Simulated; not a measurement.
Cost and result up the ladder for Co2(CO)8 bridged (Co₂C₈O₈) (18 atoms). Charge 0, multiplicity 1. Geometry: r2SCAN-D4/def2-SVP.

```csv
atom,x (Å),y (Å),z (Å)
C1,-2.032,-0.725,-1.297
C2,0.364,-0.062,-2.705
C3,0.029,-2.317,-0.983
C4,1.430,-0.320,-0.168
C5,1.296,1.954,1.398
C6,0.773,-0.710,2.288
C7,-1.288,0.882,1.975
C8,-0.610,1.255,-0.478
Co9,-0.252,-0.543,-1.099
Co10,0.248,0.539,1.102
O11,-3.160,-0.845,-1.458
O12,0.721,0.191,-3.764
O13,0.210,-3.448,-0.944
O14,2.560,-0.594,-0.290
O15,1.953,2.856,1.659
O16,1.121,-1.479,3.062
O17,-2.249,1.123,2.550
O18,-1.113,2.243,-0.849
```

The program on 2 threads of AMD EPYC 7R13 on a shared host and a share (18 GiB) of an NVIDIA H100 80GB HBM3. Times are rough, and most runs start from the orbitals of an earlier one. No level here is sound enough to serve as a yardstick. Binding counts from free atoms at the same level (C triplet, Co quartet, O triplet; other spins of the atoms weren't run), without zero-point energy or a counterpoise term.

Single mean-field runs in def2-TZVP are fitted with def2-universal-jkfit. No other spin state of charge 0 was run.

Run but left out: MP2/def2-TZVP, CCSD(T)/def2-SVP (restricted singlet, unstable towards broken spin symmetry).

| level | functions | binding energy per atom (eV) | remarks |
| --- | --- | --- | --- |
| PBE-D4/def2-TZVP (with forces) | 586 | 6.15 | restricted SCF unstable in HF |
| PBE0-D4/def2-TZVP | 586 | 5.59 | restricted SCF unstable in HF |
| PBE-D4/def2-SVP | 286 | 6.33 | restricted SCF unstable in HF |
| B97M-V/def2-TZVP | 586 | 5.62 | restricted SCF unstable in HF |
| r2SCAN-D4/def2-TZVP | 586 | 5.79 | restricted SCF unstable in HF |
| PBE0-D4/def2-SVP | 286 | 5.71 | restricted SCF unstable in HF |

Question: Estimate how long each takes.

Answer: PBE-D4/def2-SVP 4.9 s; PBE0-D4/def2-SVP 4.9 s; PBE0-D4/def2-TZVP 6 s; PBE-D4/def2-TZVP (with forces) 6 s; r2SCAN-D4/def2-TZVP 6.5 s; B97M-V/def2-TZVP 8.5 s. On shared hardware such times vary by a factor of up to 3.
